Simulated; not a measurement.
Fr2+, configuration [Xe] 4f14 5d10 6s1.5 6p5 7s0.5 (fractional occupations, a model configuration).

Calculated with a radial shooting solver on a logarithmic mesh with Libxc functionals: scalar-relativistic Kohn-Sham, LDA (Slater exchange, Perdew-Wang correlation), spin-unpolarised, spherical densities, finite nucleus; Fermi nuclear charge, rms radius 5.6951 fm.

Energy parts (eV):
part                       energy
total                  -659450.75
kinetic                 758328.69
electron-nucleus      -1654481.78
Hartree                 247986.72
exchange-correlation    -11284.38

Orbitals (lengths in bohr, moments of r in powers of bohr; r(max) is where P^2 peaks):
[
 {"orbital": "1s", "occ.": "2", "eigenvalue (eV)": "-101251.7", "r(max)": "0.008963"},
 {"orbital": "2s", "occ.": "2", "eigenvalue (eV)": "-18542.43", "r(max)": "0.05257"},
 {"orbital": "2p", "occ.": "6", "eigenvalue (eV)": "-15691.90", "r(max)": "0.04427"},
 {"orbital": "3s", "occ.": "2", "eigenvalue (eV)": "-4588.466", "r(max)": "0.1484"},
 {"orbital": "3p", "occ.": "6", "eigenvalue (eV)": "-3784.708", "r(max)": "0.1498"},
 {"orbital": "3d", "occ.": "10", "eigenvalue (eV)": "-3023.591", "r(max)": "0.1221"},
 {"orbital": "4s", "occ.": "2", "eigenvalue (eV)": "-1123.954", "r(max)": "0.3318"},
 {"orbital": "4p", "occ.": "6", "eigenvalue (eV)": "-860.6724", "r(max)": "0.3521"},
 {"orbital": "4d", "occ.": "10", "eigenvalue (eV)": "-574.6846", "r(max)": "0.3562"},
 {"orbital": "4f", "occ.": "14", "eigenvalue (eV)": "-264.0101", "r(max)": "0.3138"},
 {"orbital": "5s", "occ.": "2", "eigenvalue (eV)": "-241.0186", "r(max)": "0.7033"},
 {"orbital": "5p", "occ.": "6", "eigenvalue (eV)": "-162.8718", "r(max)": "0.7819"},
 {"orbital": "5d", "occ.": "10", "eigenvalue (eV)": "-76.8254", "r(max)": "0.9067"},
 {"orbital": "6s", "occ.": "1.5", "eigenvalue (eV)": "-46.4817", "r(max)": "1.560"},
 {"orbital": "6p", "occ.": "5", "eigenvalue (eV)": "-28.9695", "r(max)": "1.878"},
 {"orbital": "7s", "occ.": "0.5", "eigenvalue (eV)": "-13.3341", "r(max)": "3.653"}
]

The highest occupied level is 7s at -13.334 eV. The density falls to 0.001 e/bohr^3 at r = 4.32 bohr.

The calculation behind this took 0.15 s of wall time on one thread of AMD EPYC 7R43. The host was shared with other jobs, which can slow a run.
